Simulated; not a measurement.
## CH5F3Si2: structure from calculated spectroscopic constants

These gas-phase data were calculated for one isomer of CH5F3Si2 at r2SCAN-D4/def2-SVP (harmonic, unscaled wavenumbers; equilibrium rotational constants with average atomic masses):

| Quantity | Value |
| --- | --- |
| rotational constants | 3.201, 1.4, 1.32 GHz |
| all wavenumbers above 1500 cm⁻¹ | 3153, 3152, 3042, 2223, 2218 |

Candidates:

(1) `F[SiH2]C[SiH](F)F`, a singlet
(2) `C[SiH2][Si](F)(F)F`, a singlet

Q: Assign the data to one candidate and say why.

A: Candidate (2). 2 modes lie between 2000 and 2380 cm⁻¹, one for each Si–H bond, while (1) has 3.

The same quantities for all candidates:

```tsv
	rotational constants (GHz)	wavenumbers above 1500 cm⁻¹	E above the lowest, r2SCAN-D4/def2-SVP (kcal/mol)
(1)	4.417, 1.269, 1.125	3115, 3046, 2312, 2268, 2250	0.3
(2)	3.201, 1.4, 1.32	3153, 3152, 3042, 2223, 2218	0.0
```

Harmonic stretches to hydrogen usually lie a few per cent above observed fundamentals. Each candidate is one conformer. Programs: an electronic-structure code.

Time and hardware: 4 timed runs behind this (inputs of 11 atoms) took 9.3 to 78 s of wall time each, on 2 threads of Intel Xeon 6975P-C (Granite Rapids). The hosts were shared with other jobs. The program was a development build.
